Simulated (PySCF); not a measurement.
## Unknown compound

The spectra below were simulated for a compound C4H8N2Si2.

1H NMR (400 MHz, computed): δ 7.24 (m, 1H), 7.07 (m, 1H), 5.23 (m, 2H), 4.47 (m, 2H), 2.64 (m, 2H).

13C{1H} NMR (computed): δ 141.3, 140.8, 134.3, 3.8.

[PySCF 2.14.0 with density-fitted response routines: shielding tensors at PBE0/pcSseg-1 (GIAO); geometry: GFN2-xTB; in vacuum; one computed conformer; no relativistic terms; equivalent nuclei averaged]

Referencing at the same level of theory: 1H (σ = 31.72 ppm), 13C (σ = 186.93 ppm) against TMS.

Question: Which of these isomers gave the spectra?
A. CC#C[SiH2][Si@@H](N)C#N
B. c1ncn2c1C[SiH2][SiH2]2
C. C=N[SiH2][SiH2]/C=C/C#N
D. C=N[C@H]1[SiH2][C@@H](C#N)[SiH2]1
E. C[SiH2]C([SiH3])(C#N)C#N

Answer: B. 

1. Rings plus π bonds: 4 (2 rings in the answer).
2. 4 carbon signals for 4 carbons: no two carbons are equivalent.
3. Carbon types of the structure: 1 × C, 2 × CH, 1 × CH2, leaving 4 H on heteroatoms.
4. δC 141.3: aromatic CH between two ring heteroatoms.
5. δC 140.8: substituted aromatic carbon next to a ring nitrogen.
6. δC 134.3: aromatic CH next to a ring nitrogen.
7. δH 7.07: hydrogen on an aromatic CH next to a ring nitrogen; aromatic region.
8. δH 2.64: hydrogen on an sp3 CH2 bonded to Si, on an aromatic ring; benzylic-type position, deshielded by the ring.

The others: C=N[SiH2][SiH2]/C=C/C#N would give 6 signals for carbon-bound and other non-exchanging H, not 5; CC#C[SiH2][Si@@H](N)C#N would give 4 signals for carbon-bound and other non-exchanging H, not 5; C=N[C@H]1[SiH2][C@@H](C#N)[SiH2]1 would give 6 signals for carbon-bound and other non-exchanging H, not 5; C[SiH2]C([SiH3])(C#N)C#N would give 3 carbon signals, not 4.

Shifts are as computed. Against solution values, carbons near 30 ppm lie about +3 ppm off and those near 130 ppm about +5 ppm. Of 1309 compounds with measured shifts, 239 miss one by over three times the rms of a fit or turn the order of signals round; such compounds aren't used in these exercises. Multiplicities follow the n + 1 count of equivalent neighbours, as no J values were calculated; m marks all less simple cases, F and P coupling included.

Time and hardware: 5 timed runs behind this (PBE0/pcSseg-1 NMR shielding; inputs of 16 atoms) needed 32 to 70 s of wall time each (median 50 s), on one thread of Arm Neoverse N1 or Arm Neoverse V1. The hosts were shared with other jobs.
